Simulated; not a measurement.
Input (wB97M-V/def2-TZVPD):

Input:
```yaml
crystal:
  periodic: [false, false, false]
  atoms:
    - {symbol: Si, position_ang: [0.00107769, -0.00268426, 0.49256016]}
    - {symbol: F, position_ang: [1.11248875, -0.75428203, -0.38966015]}
    - {symbol: F, position_ang: [-1.11416515, 0.75845754, -0.37654454]}
basis:
  gaussian:
    orbitals: def2-TZVPD
hamiltonian:
  xc: {name: wB97M-V}
magnetization: {spin_polarized: true, initial_magnetization: 2}
output: {forces: true}
```

End of the output:

```
integrals: 0.05 GiB planned
678 factors; their error is unknown
integrals: 0.08 GiB planned
174 factors; integrals over basis functions are off by at most 2.2e-5 eV
mean field: 0.66 GiB planned
mean field evaluation 1: about -13309.0339 eV, gradient 2.8e1 eV
mean field evaluation 2: about -13308.3276 eV, gradient 3.5e1 eV
mean field evaluation 4: about -13311.6104 eV, gradient 6.1e-1 eV
mean field evaluation 8: about -13311.6338 eV, gradient 1.6e-2 eV
mean field evaluation 16: about -13311.6338 eV, gradient 2.1e-5 eV
mean field -13311.63383586 eV, -489.1935205185 hartree, gradient 1.9e-5 eV, S^2 2.001104; 0 other end points of the search recorded, 0 dependent functions left out
the calculation of the forces begins
reference -13311.63388896 eV, -489.1935224697 hartree; 17, 15 occupied and 106, 108 virtual orbitals, 678 factors
Total energy: -13311.63388896 eV, -489.1935224697 hartree
Atom 0 at     0.001078    -0.002684     0.492560 Å, force    -0.000072     0.000179    -0.032921 eV/Å
Atom 1 at     1.112489    -0.754282    -0.389660 Å, force    -0.053221     0.036092     0.016774 eV/Å
Atom 2 at    -1.114165     0.758458    -0.376545 Å, force     0.053293    -0.036271     0.016147 eV/Å
Dipole moment:     0.000557    -0.001388     0.254747 e Å
```

This is an excited triplet: at this geometry the singlet lies 3.07 eV lower at RI-MP2/CBS(aug-cc-pV(T+d)Z,aug-cc-pV(Q+d)Z)+[CCSD(T)-MP2]/aug-cc-pV(T+d)Z.
